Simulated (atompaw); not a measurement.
Building the PAW (atompaw) potential for lanthanum (PBE, scalar-relativistic).

Input for atompaw 4.2.0.5:

```
La 57
GGA-PBE scalarrelativistic loggrid 2001 logderivrange -10 5 376
6 6 5 4 0 0
6 1 0
5 2 1
4 3 0
0 0 0
c
c
c
c
v
v
c
c
c
v
v
c
v
v
v
3
3.00 2.55 2.05 1.95
n
n
n
y
0.4
n
custom rrkj vanderbiltortho sinc
4 -0.5 troulliermartins
2.50
2.60
3.00
3.00
1.30
3.00
2.10
2.10
PWSCFOUT
UPFDX 0.0125d0 UPFXMIN -7.d0 UPFZMESH 57.d0
END
```

Command:

```bash
atompaw < La.input > La.log
```

Resulting log (summary file):

```
[... start of the log left out ...]
         rc =    3.0002549468383508
        irc =         1512
   rc_shape =    2.5537101367227932
    rc_vloc =    2.0599437460563115
    rc_core =    1.9522081908633833
   Vloc: Norm-conserving Troullier-Martins with l= 4;e=  -5.0000E-01
   Projector type: RRKJ pseudization + Vanderbilt ortho.
   Sinc^2 compensation charge shape zeroed at   2.5537E+00

 Number of basis functions     8
 No.   n  nodes  l      Energy         Cp coeff         Occ
  1    5    4    0   -0.2860877E+01 -0.1135881E+02  0.2000000E+01
  2    6    5    0   -0.2704480E+00 -0.3269453E+02  0.2000000E+01
  3    5    3    1   -0.1646400E+01 -0.2536840E+01  0.6000000E+01
  4    6    4    1   -0.9935295E-01 -0.2901233E+01  0.0000000E+00
  5    4    1    2   -0.7632705E+01 -0.3122567E+00  0.1000000E+02
  6    5    2    2   -0.2271392E+00  0.5751508E+01  0.1000000E+01
  7    4    0    3   -0.3193472E+00 -0.2637056E+01  0.0000000E+00
  8  999    1    3    0.4000000E+00 -0.7656872E+00  0.0000000E+00

 Eigenvalues of overlap operator (in the basis of projectors):
    1       -4.97883089E-01
    2        3.14685307E-02
    3        9.42877860E-01
    4        1.37108755E+00
    5        2.45653052E+01
    6        5.86285246E+01
    7        3.28499191E+02
    8        9.47081177E+02

The overlap operator has at least one negative eigenvalue!
It might be not positive definite...
Program is stopping.
This probably means that your projectors are too similar
or that your PAW basis is incomplete.
Advice: try to change your input parameters (f.i. : reference energies).
```

The run stopped because the overlap operator built from these waves and projectors is not positive definite.

The run took about 8.6 s on one core of a shared server CPU.
